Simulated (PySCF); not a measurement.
The numbers are results of PBE-D3(BJ)/def2-TZVP // CAM-B3LYP-D3(BJ)/def2-SVP run with PySCF, not measurements. Isolated molecules, 0 K electronic values unless said otherwise. One relaxed conformer stands for a flexible species; it need not be the lowest. Excitations are Tamm–Dancoff values on a coarser integration grid. The basis has no diffuse functions, so Rydberg states are missing or too high.

Reference species (SMILES): `C[O][In]([O]C)[O]C` (neutral, multiplicity 1).

| Property | Value |
|---|---|
| S1–T1 gap (TDA) | 0.27 eV |
| LUMO | -2.81 eV |
| HOMO | -6.06 eV |

After one change: the S1–T1 gap (TDA) decreases by 0.03 eV; the LUMO rises by 0.95 eV; the HOMO goes up by 0.48 eV.

### Question
What was changed between the two runs? The new species is one of these.
A. `C[CH2][In]([O]C)[O]C`
B. `C[CH2][In]([CH2]C)[CH2]C`
C. `C[CH2][In]([CH2]C)[O]C`

### Answer
A, `C[CH2][In]([O]C)[O]C`
